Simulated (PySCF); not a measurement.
Constitutional and geometric isomers with formula C5H10. Gas-phase values, no solvent. One relaxed conformer stands for each flexible species; it need not be the lowest. Strings in code marks are SMILES.

The dipole moment from two functionals at the same geometries (PBE0-D3(BJ)/def2-TZVP), both in PySCF: PBE-D3(BJ)/def2-TZVP and PBE0-D3(BJ)/def2-TZVP. 

| species | PBE-D3(BJ)/def2-TZVP (D) |
|---|---|
| `CC1(C)CC1` | 0.12 |
| `CC1CCC1` | 0.12 |
| `CC=C(C)C` | 0.21 |
| `C1[C@@H](C)[C@H]1C` | 0.13 |
| `[C@H]1(C)[C@@H](C1)C` | 0.12 |

What does PBE0-D3(BJ)/def2-TZVP give for each?


- `CC1(C)CC1`: 0.13
- `CC1CCC1`: 0.11
- `CC=C(C)C`: 0.21
- `C1[C@@H](C)[C@H]1C`: 0.12
- `[C@H]1(C)[C@@H](C1)C`: 0.12
Over these rows, drawn at random from the members with no instability flagged (it was tested for open shells, ions and some series alone), PBE minus PBE0-D3(BJ): mean 0.00 D, from -0.01 D to +0.01 D.
